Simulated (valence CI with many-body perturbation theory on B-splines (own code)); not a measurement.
**Rf39+: what the settings do**

Calculated by relativistic CI+MBPT: five valence electrons over a frozen Dirac-Fock core [Kr] 4d10 4f14, radial functions for each j: 6 s, 6 p, 5 d, 3 f, 1 g, with the one-electron correlation potential Σ1 (screened to all orders), the two-electron term Σ2, the three-electron term Σ3, Breit, model QED; selected single and double excitations, second order for the rest, scaled by the run's own slope (own B-spline code, finite nucleus).

No measured spectrum was set against this ion. As an estimate, large intervals hold to a few tenths of a per cent, small ones and those within an open d or f shell to about a per cent. The list stops below the first excitations out of the core. The start configuration was taken from a lighter ion of the sequence.

The reference run has the lowest level (5s^2 5p1/2^2 5p3/2) J=3/2 and an ionisation energy of 1458.00 eV. Its largest variational space holds 10000 state functions.

Levels are named by their leading jj configuration (3d3/2^4 stands for four electrons in 3d with j = 3/2), which in mixed levels can hold well under half, so a name can repeat and another be missing.

Changed runs:
A. box radius (bohr) 3.7332 → 1.83
B. core polarisation of operators on → off
C. size limit of the variational space 10000 → 1500; hole-hole ladder in Σ2 on → off; second order for the rest on → off
D. correlating orbitals by l 3 3 3 2 1 → 2 2 1 1 0; natural orbitals for correlation on → off (bad on purpose)

Excitation energies of the reference run in cm⁻¹, and shifts in cm⁻¹:

```
                     Level  Reference        A  B      C      D
(5s^2 5p1/2^2 5d3/2) J=3/2    1153700      +15  0   +217   +436
(5s^2 5p1/2 5p3/2^2) J=3/2    1256380      +13  0    -75   -461
(5s^2 5p1/2 5p3/2^2) J=5/2    1288740      +12  0   +145    -88
(5s^2 5p1/2 5p3/2^2) J=1/2    1331960      +12  0   -316   +188
(5s^2 5p1/2^2 5d5/2) J=5/2    1423230      +19  0   +669   +601
(5s 5p1/2^2 5p3/2^2) J=5/2    2014030      +16  0   +653   -318
(5s 5p1/2^2 5p3/2^2) J=1/2    2107190      +15  0    -60   +203
(5s 5p1/2^2 5p3/2^2) J=3/2    2114710      +13  0   +715    +57
    Ionisation energy (eV)    1458.00  +0.0046  0  -0.15  -0.16
```

No effect on these energies: B.

Timing: 5 timed runs behind this took 47 to 58 s of wall time each (median 51 s), on one thread of Arm Neoverse V2. The hosts were shared, so the times are rough.
